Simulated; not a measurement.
Molecular dynamics of Cl3GaH

Input file:

```yaml
crystal:
  periodic: [false, false, false]
  atoms:
    - { symbol: Ga, position_ang: [4.1e-05, 0.0003, 0.043203] }
    - { symbol: H, position_ang: [9.4e-05, 0.001056, 1.73031] }
    - { symbol: Cl, position_ang: [1.844434, -0.000355, -1.040639] }
    - { symbol: Cl, position_ang: [-1.844447, -0.000355, -1.040475] }
    - { symbol: Cl, position_ang: [-0.000122, -0.000645, 3.3776] }
magnetization:
  spin_polarized: true
  initial_magnetization: 1
basis:
  gaussian: { orbitals: def2-SVP }
hamiltonian:
  xc: hf
md:
  timestep: 0.5
  n_steps: 200
  ensemble: nve
  temperature: 300.0
  initial_velocities: maxwell_boltzmann
  seed: 4835
```

Run as:

```bash
$ dft run input.yaml --threads 2 --pin off --max-ram 3072MiB --backend cpu --events-out ev --progress --plain --runs-dir out
```

It starts at the highest image of a converged band, a first-order saddle point between two minima.

Output, in part (one step line in 3, the closing report, with atoms numbered from 0):

```
md step     0: t =     0.00 fs  T =   300.0 K  F+E_penalty+E_count = -89844.22039696 eV  E_kin = 0.116334 eV  conserved = -89844.10406297 eV  (46 SCF iters)
md step     3: t =     1.50 fs  T =   297.6 K  F+E_penalty+E_count = -89844.21947587 eV  E_kin = 0.115414 eV  conserved = -89844.10406211 eV  (35 SCF iters)
md step     6: t =     3.00 fs  T =   290.8 K  F+E_penalty+E_count = -89844.21681008 eV  E_kin = 0.112750 eV  conserved = -89844.10405991 eV  (35 SCF iters)
md step     9: t =     4.50 fs  T =   280.3 K  F+E_penalty+E_count = -89844.21274075 eV  E_kin = 0.108685 eV  conserved = -89844.10405601 eV  (35 SCF iters)
md step    12: t =     6.00 fs  T =   267.8 K  F+E_penalty+E_count = -89844.20788400 eV  E_kin = 0.103835 eV  conserved = -89844.10404870 eV  (34 SCF iters)
md step    15: t =     7.50 fs  T =   256.2 K  F+E_penalty+E_count = -89844.20339177 eV  E_kin = 0.099359 eV  conserved = -89844.10403308 eV  (34 SCF iters)
md step    18: t =     9.00 fs  T =   252.0 K  F+E_penalty+E_count = -89844.20170841 eV  E_kin = 0.097713 eV  conserved = -89844.10399537 eV  (33 SCF iters)
md step    21: t =    10.50 fs  T =   270.2 K  F+E_penalty+E_count = -89844.20867993 eV  E_kin = 0.104782 eV  conserved = -89844.10389812 eV  (32 SCF iters)
md step    24: t =    12.00 fs  T =   349.5 K  F+E_penalty+E_count = -89844.23918737 eV  E_kin = 0.135523 eV  conserved = -89844.10366447 eV  (32 SCF iters)
md step    27: t =    13.50 fs  T =   576.9 K  F+E_penalty+E_count = -89844.32714150 eV  E_kin = 0.223729 eV  conserved = -89844.10341215 eV  (39 SCF iters)
md step    30: t =    15.00 fs  T =  1012.1 K  F+E_penalty+E_count = -89844.49757971 eV  E_kin = 0.392456 eV  conserved = -89844.10512341 eV  (28 SCF iters)
md step    33: t =    16.50 fs  T =  1092.5 K  F+E_penalty+E_count = -89844.53326702 eV  E_kin = 0.423643 eV  conserved = -89844.10962393 eV  (29 SCF iters)
md step    36: t =    18.00 fs  T =   257.0 K  F+E_penalty+E_count = -89844.20005812 eV  E_kin = 0.099665 eV  conserved = -89844.10039293 eV  (28 SCF iters)
md step    39: t =    19.50 fs  T =   770.0 K  F+E_penalty+E_count = -89844.40602846 eV  E_kin = 0.298607 eV  conserved = -89844.10742190 eV  (28 SCF iters)
md step    42: t =    21.00 fs  T =  1206.7 K  F+E_penalty+E_count = -89844.57570135 eV  E_kin = 0.467941 eV  conserved = -89844.10776084 eV  (30 SCF iters)
md step    45: t =    22.50 fs  T =   721.8 K  F+E_penalty+E_count = -89844.38387411 eV  E_kin = 0.279885 eV  conserved = -89844.10398948 eV  (30 SCF iters)
md step    48: t =    24.00 fs  T =   296.7 K  F+E_penalty+E_count = -89844.21859962 eV  E_kin = 0.115036 eV  conserved = -89844.10356409 eV  (30 SCF iters)
md step    51: t =    25.50 fs  T =   155.2 K  F+E_penalty+E_count = -89844.16368912 eV  E_kin = 0.060194 eV  conserved = -89844.10349558 eV  (30 SCF iters)
md step    54: t =    27.00 fs  T =   339.8 K  F+E_penalty+E_count = -89844.23489851 eV  E_kin = 0.131762 eV  conserved = -89844.10313625 eV  (49 SCF iters)
md step    57: t =    28.50 fs  T =   934.1 K  F+E_penalty+E_count = -89844.46675468 eV  E_kin = 0.362214 eV  conserved = -89844.10454094 eV  (42 SCF iters)
md step    60: t =    30.00 fs  T =  1376.3 K  F+E_penalty+E_count = -89844.64464128 eV  E_kin = 0.533684 eV  conserved = -89844.11095773 eV  (41 SCF iters)
md step    63: t =    31.50 fs  T =   469.9 K  F+E_penalty+E_count = -89844.28398616 eV  E_kin = 0.182234 eV  conserved = -89844.10175207 eV  (40 SCF iters)
md step    66: t =    33.00 fs  T =   833.3 K  F+E_penalty+E_count = -89844.42962577 eV  E_kin = 0.323150 eV  conserved = -89844.10647588 eV  (39 SCF iters)
md step    69: t =    34.50 fs  T =  1544.4 K  F+E_penalty+E_count = -89844.70886989 eV  E_kin = 0.598878 eV  conserved = -89844.10999155 eV  (42 SCF iters)
md step    72: t =    36.00 fs  T =   886.3 K  F+E_penalty+E_count = -89844.44783354 eV  E_kin = 0.343679 eV  conserved = -89844.10415444 eV  (46 SCF iters)
md step    75: t =    37.50 fs  T =   381.8 K  F+E_penalty+E_count = -89844.25057981 eV  E_kin = 0.148036 eV  conserved = -89844.10254422 eV  (40 SCF iters)
md step    78: t =    39.00 fs  T =   698.6 K  F+E_penalty+E_count = -89844.37384840 eV  E_kin = 0.270910 eV  conserved = -89844.10293840 eV  (51 SCF iters)
md step    81: t =    40.50 fs  T =  1612.7 K  F+E_penalty+E_count = -89844.73317481 eV  E_kin = 0.625387 eV  conserved = -89844.10778784 eV  (43 SCF iters)
md step    84: t =    42.00 fs  T =  1607.3 K  F+E_penalty+E_count = -89844.73422363 eV  E_kin = 0.623295 eV  conserved = -89844.11092866 eV  (40 SCF iters)
md step    87: t =    43.50 fs  T =   840.8 K  F+E_penalty+E_count = -89844.42380215 eV  E_kin = 0.326042 eV  conserved = -89844.09776056 eV  (41 SCF iters)
md step    90: t =    45.00 fs  T =  1937.6 K  F+E_penalty+E_count = -89844.86354869 eV  E_kin = 0.751375 eV  conserved = -89844.11217396 eV  (40 SCF iters)
md step    93: t =    46.50 fs  T =  1780.8 K  F+E_penalty+E_count = -89844.79751443 eV  E_kin = 0.690567 eV  conserved = -89844.10694697 eV  (43 SCF iters)
md step    96: t =    48.00 fs  T =   941.8 K  F+E_penalty+E_count = -89844.46799428 eV  E_kin = 0.365205 eV  conserved = -89844.10278957 eV  (47 SCF iters)
md step    99: t =    49.50 fs  T =   856.1 K  F+E_penalty+E_count = -89844.43442812 eV  E_kin = 0.331971 eV  conserved = -89844.10245728 eV  (39 SCF iters)
md step   102: t =    51.00 fs  T =  1667.8 K  F+E_penalty+E_count = -89844.75205597 eV  E_kin = 0.646721 eV  conserved = -89844.10533450 eV  (43 SCF iters)
md step   105: t =    52.50 fs  T =  2299.6 K  F+E_penalty+E_count = -89845.00336952 eV  E_kin = 0.891747 eV  conserved = -89844.11162273 eV  (40 SCF iters)
md step   108: t =    54.00 fs  T =  1445.9 K  F+E_penalty+E_count = -89844.66178457 eV  E_kin = 0.560684 eV  conserved = -89844.10110060 eV  (29 SCF iters)
md step   111: t =    55.50 fs  T =  1816.9 K  F+E_penalty+E_count = -89844.81145075 eV  E_kin = 0.704557 eV  conserved = -89844.10689338 eV  (31 SCF iters)
md step   114: t =    57.00 fs  T =  2322.6 K  F+E_penalty+E_count = -89845.01058997 eV  E_kin = 0.900675 eV  conserved = -89844.10991488 eV  (32 SCF iters)
md step   117: t =    58.50 fs  T =  1482.8 K  F+E_penalty+E_count = -89844.67893614 eV  E_kin = 0.574981 eV  conserved = -89844.10395534 eV  (33 SCF iters)
md step   120: t =    60.00 fs  T =   942.7 K  F+E_penalty+E_count = -89844.46785282 eV  E_kin = 0.365554 eV  conserved = -89844.10229906 eV  (34 SCF iters)
md step   123: t =    61.50 fs  T =  1370.6 K  F+E_penalty+E_count = -89844.63495178 eV  E_kin = 0.531484 eV  conserved = -89844.10346784 eV  (33 SCF iters)
md step   126: t =    63.00 fs  T =  2283.2 K  F+E_penalty+E_count = -89844.99421959 eV  E_kin = 0.885380 eV  conserved = -89844.10883952 eV  (31 SCF iters)
md step   129: t =    64.50 fs  T =  2056.2 K  F+E_penalty+E_count = -89844.90657409 eV  E_kin = 0.797357 eV  conserved = -89844.10921666 eV  (30 SCF iters)
md step   132: t =    66.00 fs  T =  1427.2 K  F+E_penalty+E_count = -89844.65236115 eV  E_kin = 0.553447 eV  conserved = -89844.09891378 eV  (38 SCF iters)
md step   135: t =    67.50 fs  T =  2390.1 K  F+E_penalty+E_count = -89845.03865439 eV  E_kin = 0.926850 eV  conserved = -89844.11180407 eV  (30 SCF iters)
md step   138: t =    69.00 fs  T =  2003.5 K  F+E_penalty+E_count = -89844.88312419 eV  E_kin = 0.776929 eV  conserved = -89844.10619537 eV  (31 SCF iters)
md step   141: t =    70.50 fs  T =  1162.5 K  F+E_penalty+E_count = -89844.55346522 eV  E_kin = 0.450807 eV  conserved = -89844.10265851 eV  (36 SCF iters)
md step   144: t =    72.00 fs  T =  1131.5 K  F+E_penalty+E_count = -89844.54134186 eV  E_kin = 0.438790 eV  conserved = -89844.10255139 eV  (35 SCF iters)
md step   147: t =    73.50 fs  T =  1956.4 K  F+E_penalty+E_count = -89844.86437288 eV  E_kin = 0.758670 eV  conserved = -89844.10570265 eV  (33 SCF iters)
md step   150: t =    75.00 fs  T =  2478.4 K  F+E_penalty+E_count = -89845.07285465 eV  E_kin = 0.961081 eV  conserved = -89844.11177348 eV  (31 SCF iters)
md step   153: t =    76.50 fs  T =  1556.5 K  F+E_penalty+E_count = -89844.70358433 eV  E_kin = 0.603573 eV  conserved = -89844.10001143 eV  (32 SCF iters)
md step   156: t =    78.00 fs  T =  2052.4 K  F+E_penalty+E_count = -89844.90383919 eV  E_kin = 0.795861 eV  conserved = -89844.10797806 eV  (30 SCF iters)
md step   159: t =    79.50 fs  T =  2450.7 K  F+E_penalty+E_count = -89845.05977551 eV  E_kin = 0.950331 eV  conserved = -89844.10944424 eV  (30 SCF iters)
md step   162: t =    81.00 fs  T =  1586.9 K  F+E_penalty+E_count = -89844.71908246 eV  E_kin = 0.615361 eV  conserved = -89844.10372136 eV  (35 SCF iters)
md step   165: t =    82.50 fs  T =  1107.2 K  F+E_penalty+E_count = -89844.53163002 eV  E_kin = 0.429337 eV  conserved = -89844.10229283 eV  (35 SCF iters)
md step   168: t =    84.00 fs  T =  1595.5 K  F+E_penalty+E_count = -89844.72235847 eV  E_kin = 0.618696 eV  conserved = -89844.10366297 eV  (35 SCF iters)
md step   171: t =    85.50 fs  T =  2489.3 K  F+E_penalty+E_count = -89845.07465126 eV  E_kin = 0.965309 eV  conserved = -89844.10934270 eV  (30 SCF iters)
md step   174: t =    87.00 fs  T =  2139.8 K  F+E_penalty+E_count = -89844.93799000 eV  E_kin = 0.829757 eV  conserved = -89844.10823252 eV  (31 SCF iters)
md step   177: t =    88.50 fs  T =  1637.3 K  F+E_penalty+E_count = -89844.73471779 eV  E_kin = 0.634928 eV  conserved = -89844.09978967 eV  (32 SCF iters)
md step   180: t =    90.00 fs  T =  2589.8 K  F+E_penalty+E_count = -89845.11611034 eV  E_kin = 1.004276 eV  conserved = -89844.11183441 eV  (30 SCF iters)
md step   183: t =    91.50 fs  T =  2102.4 K  F+E_penalty+E_count = -89844.92104909 eV  E_kin = 0.815265 eV  conserved = -89844.10578458 eV  (32 SCF iters)
md step   186: t =    93.00 fs  T =  1288.4 K  F+E_penalty+E_count = -89844.60218402 eV  E_kin = 0.499630 eV  conserved = -89844.10255385 eV  (35 SCF iters)
md step   189: t =    94.50 fs  T =  1331.3 K  F+E_penalty+E_count = -89844.61890064 eV  E_kin = 0.516259 eV  conserved = -89844.10264213 eV  (35 SCF iters)
md step   192: t =    96.00 fs  T =  2192.9 K  F+E_penalty+E_count = -89844.95655998 eV  E_kin = 0.850357 eV  conserved = -89844.10620320 eV  (33 SCF iters)
md step   195: t =    97.50 fs  T =  2599.8 K  F+E_penalty+E_count = -89845.12000629 eV  E_kin = 1.008157 eV  conserved = -89844.11184908 eV  (29 SCF iters)
md step   198: t =    99.00 fs  T =  1652.0 K  F+E_penalty+E_count = -89844.73947823 eV  E_kin = 0.640623 eV  conserved = -89844.09885559 eV  (30 SCF iters)
md step   200: t =   100.00 fs  T =  1910.3 K  F+E_penalty+E_count = -89844.84432486 eV  E_kin = 0.740763 eV  conserved = -89844.10356181 eV  (37 SCF iters)
Total energy: -89844.84432486 eV, -3301.7371299159 hartree
Atom 0 at     0.035376     0.000863    -0.071010 Å, force    -0.050956    -0.017884     0.279687 eV/Å
Atom 1 at    -0.358333     0.825773     4.484254 Å, force    -1.552552     4.459249     3.307067 eV/Å
Atom 2 at     1.835973     0.021817    -1.250427 Å, force     0.274917     0.009662    -0.217946 eV/Å
Atom 3 at    -1.847249     0.019623    -1.125006 Å, force    -0.220945     0.010224    -0.153366 eV/Å
Atom 4 at    -0.048164    -0.067353     3.818247 Å, force     1.549536    -4.461251    -3.215441 eV/Å
Dipole moment:    -0.053160     0.200442     0.712153 e Å
```

The run went to its last step. The conserved energy stayed within 1.7 meV per atom of its start (net change 0.1 meV per atom), so the integration is sound. The kinetic energy rose, since the run started high on the potential surface and went downhill. It ends in pieces (Cl2Ga + ClH), so much of that is their flight and rotation, not heat. A run of 0.1 ps of so small a system gives no equilibrium averages.

Between its relaxed ends the band would form H2–Cl5 and break Ga1–H2. These pairs go: H2–Cl5 1.65 → 1.16 Å, Ga1–H2 1.69 → 4.65 Å. In the last frame they stand as after the step (other bonds may differ from the relaxed reactants and products). It ends as Cl2Ga + ClH. Pairs count as bonded within 1.25 times the sum of covalent radii (0.12 Å more for H–H).

Last frame:

```xyz
5
Properties=species:S:1:pos:R:3
Ga 0.035 0.001 -0.071
H -0.358 0.826 4.484
Cl 1.836 0.022 -1.250
Cl -1.847 0.020 -1.125
Cl -0.048 -0.067 3.818
```

The run took 3.5 min on 2 threads of Intel(R) Xeon(R) 6975P-C (Granite Rapids), with other jobs on the host, peak memory 0.29 GiB.
